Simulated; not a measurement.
Input (B3LYP-D3(BJ)/def2-TZVP) for linear BaCl₂ in an excited triplet state (the molecule's ground state is a closed-shell singlet):

Input:
```yaml
crystal:
  periodic: [false, false, false]
  atoms:
    - {symbol: Ba, position_ang: [0.00000000, 0.00000000, 0.00000000]}
    - {symbol: Cl, position_ang: [0.00000000, 0.00000000, 2.82146762]}
    - {symbol: Cl, position_ang: [-0.00000000, -0.00000000, -2.82146762]}
basis:
  gaussian:
    orbitals: def2-TZVP
hamiltonian:
  xc: b3lyp
  dispersion: d3bj
magnetization: {spin_polarized: true, initial_magnetization: 2}
phonons: {temperatures: {t_min: 298.15, t_max: 298.15, t_step: 100}}
```

Output:

```
WARN dft: RAYON_NUM_THREADS=1 ignored (pool sized by the plan → 1); use --threads N
Functional definition: B3LYP
integrals: 0.04 GiB planned
813 factors; their error is unknown
mean field: 0.50 GiB planned
mean field evaluation 1: about -25740.6990 eV, gradient 1.1e1 eV
mean field evaluation 2: about -25740.8538 eV, gradient 1.2e1 eV
mean field evaluation 4: about -25741.4113 eV, gradient 4.7e-1 eV
mean field evaluation 8: about -25741.4748 eV, gradient 5.5e-2 eV
mean field evaluation 16: about -25741.4749 eV, gradient 2.5e-5 eV
mean field evaluation 32: about -25740.9677 eV, gradient 5.0e0 eV
mean field evaluation 64: about -25741.2900 eV, gradient 3.5e0 eV
mean field -25741.47485442 eV, -945.9817527015 hartree, gradient 2.7e-6 eV, S^2 2.005031; 9 other end points of the search recorded, 0 dependent functions left out
the calculation of the forces begins
reference -25741.47510748 eV, -945.9817620014 hartree; 23, 21 occupied and 91, 93 virtual orbitals, 813 factors
these checks for a lower state are left out or cut short: stability, starts, cluster_reference, orbital_swaps, neighbouring_geometries, increment
integrals: 0.04 GiB planned
813 factors; their error is unknown
mean field: 0.50 GiB planned
mean field -25741.47485376 eV, -945.9817526773 hartree, gradient 1.4e-6 eV, S^2 2.005031; 0 other end points of the search recorded, 0 dependent functions left out
the calculation of the forces begins
reference -25741.47510682 eV, -945.9817619771 hartree; 23, 21 occupied and 91, 93 virtual orbitals, 813 factors
these checks for a lower state are left out or cut short: stability, starts, cluster_reference, orbital_swaps, neighbouring_geometries, increment
integrals: 0.04 GiB planned
813 factors; their error is unknown
mean field: 0.50 GiB planned
mean field -25741.47485376 eV, -945.9817526773 hartree, gradient 1.5e-6 eV, S^2 2.005031; 0 other end points of the search recorded, 0 dependent functions left out
the calculation of the forces begins
reference -25741.47510682 eV, -945.9817619771 hartree; 23, 21 occupied and 91, 93 virtual orbitals, 813 factors
these checks for a lower state are left out or cut short: stability, starts, cluster_reference, orbital_swaps, neighbouring_geometries, increment
integrals: 0.04 GiB planned
813 factors; their error is unknown
mean field: 0.50 GiB planned
mean field -25741.47485376 eV, -945.9817526773 hartree, gradient 1.4e-6 eV, S^2 2.005031; 0 other end points of the search recorded, 0 dependent functions left out
the calculation of the forces begins
reference -25741.47510682 eV, -945.9817619771 hartree; 23, 21 occupied and 91, 93 virtual orbitals, 813 factors
these checks for a lower state are left out or cut short: stability, starts, cluster_reference, orbital_swaps, neighbouring_geometries, increment
integrals: 0.04 GiB planned
813 factors; their error is unknown
mean field: 0.50 GiB planned
mean field evaluation 96: about -25741.4749 eV, gradient 7.8e-5 eV
mean field -25741.47485376 eV, -945.9817526773 hartree, gradient 1.4e-6 eV, S^2 2.005031; 0 other end points of the search recorded, 0 dependent functions left out
the calculation of the forces begins
reference -25741.47510682 eV, -945.9817619771 hartree; 23, 21 occupied and 91, 93 virtual orbitals, 813 factors
these checks for a lower state are left out or cut short: stability, starts, cluster_reference, orbital_swaps, neighbouring_geometries, increment
integrals: 0.04 GiB planned
813 factors; their error is unknown
mean field: 0.50 GiB planned
mean field -25741.47483496 eV, -945.9817519865 hartree, gradient 2.0e-6 eV, S^2 2.005031; 0 other end points of the search recorded, 0 dependent functions left out
the calculation of the forces begins
reference -25741.47508802 eV, -945.9817612863 hartree; 23, 21 occupied and 91, 93 virtual orbitals, 813 factors
these checks for a lower state are left out or cut short: stability, starts, cluster_reference, orbital_swaps, neighbouring_geometries, increment
integrals: 0.04 GiB planned
813 factors; their error is unknown
mean field: 0.50 GiB planned
mean field -25741.47483496 eV, -945.9817519865 hartree, gradient 1.9e-6 eV, S^2 2.005031; 0 other end points of the search recorded, 0 dependent functions left out
the calculation of the forces begins
reference -25741.47508802 eV, -945.9817612863 hartree; 23, 21 occupied and 91, 93 virtual orbitals, 813 factors
these checks for a lower state are left out or cut short: stability, starts, cluster_reference, orbital_swaps, neighbouring_geometries, increment
integrals: 0.04 GiB planned
813 factors; their error is unknown
mean field: 0.50 GiB planned
mean field -25741.47485426 eV, -945.9817526956 hartree, gradient 1.7e-6 eV, S^2 2.005031; 0 other end points of the search recorded, 0 dependent functions left out
the calculation of the forces begins
reference -25741.47510732 eV, -945.9817619955 hartree; 23, 21 occupied and 91, 93 virtual orbitals, 813 factors
these checks for a lower state are left out or cut short: stability, starts, cluster_reference, orbital_swaps, neighbouring_geometries, increment
integrals: 0.04 GiB planned
813 factors; their error is unknown
mean field: 0.50 GiB planned
mean field evaluation 128: about -25741.4749 eV, gradient 2.5e-6 eV
mean field -25741.47485426 eV, -945.9817526956 hartree, gradient 1.7e-6 eV, S^2 2.005031; 0 other end points of the search recorded, 0 dependent functions left out
the calculation of the forces begins
reference -25741.47510732 eV, -945.9817619955 hartree; 23, 21 occupied and 91, 93 virtual orbitals, 813 factors
these checks for a lower state are left out or cut short: stability, starts, cluster_reference, orbital_swaps, neighbouring_geometries, increment
integrals: 0.04 GiB planned
813 factors; their error is unknown
mean field: 0.50 GiB planned
mean field -25741.47485426 eV, -945.9817526956 hartree, gradient 1.7e-6 eV, S^2 2.005031; 0 other end points of the search recorded, 0 dependent functions left out
the calculation of the forces begins
reference -25741.47510732 eV, -945.9817619955 hartree; 23, 21 occupied and 91, 93 virtual orbitals, 813 factors
these checks for a lower state are left out or cut short: stability, starts, cluster_reference, orbital_swaps, neighbouring_geometries, increment
integrals: 0.04 GiB planned
813 factors; their error is unknown
mean field: 0.50 GiB planned
mean field -25741.47485426 eV, -945.9817526956 hartree, gradient 1.7e-6 eV, S^2 2.005031; 0 other end points of the search recorded, 0 dependent functions left out
the calculation of the forces begins
reference -25741.47510732 eV, -945.9817619955 hartree; 23, 21 occupied and 91, 93 virtual orbitals, 813 factors
these checks for a lower state are left out or cut short: stability, starts, cluster_reference, orbital_swaps, neighbouring_geometries, increment
integrals: 0.04 GiB planned
813 factors; their error is unknown
mean field: 0.50 GiB planned
mean field -25741.47485994 eV, -945.9817529044 hartree, gradient 1.9e-6 eV, S^2 2.005036; 0 other end points of the search recorded, 0 dependent functions left out
the calculation of the forces begins
reference -25741.47511305 eV, -945.9817622061 hartree; 23, 21 occupied and 91, 93 virtual orbitals, 813 factors
these checks for a lower state are left out or cut short: stability, starts, cluster_reference, orbital_swaps, neighbouring_geometries, increment
integrals: 0.04 GiB planned
813 factors; their error is unknown
mean field: 0.50 GiB planned
mean field -25741.47482746 eV, -945.9817517109 hartree, gradient 2.0e-6 eV, S^2 2.005026; 0 other end points of the search recorded, 0 dependent functions left out
the calculation of the forces begins
reference -25741.47508047 eV, -945.9817610090 hartree; 23, 21 occupied and 91, 93 virtual orbitals, 813 factors
Total energy: -25741.60176684 eV, -945.9864166471 hartree
Atom 0 at     0.000000     0.000000     0.000000 Å, force    -0.000000     0.000000    -0.000000 eV/Å
Atom 1 at     0.000000     0.000000     2.821468 Å, force     0.000000    -0.000000    -0.000205 eV/Å
Atom 2 at    -0.000000    -0.000000    -2.821468 Å, force     0.000000    -0.000000     0.000205 eV/Å
Dipole moment:    -0.000000     0.000000    -0.000000 e Å
Vibrations: 35.28 35.28 169.54 190.57 cm⁻¹, zero-point energy 0.026698 eV
```
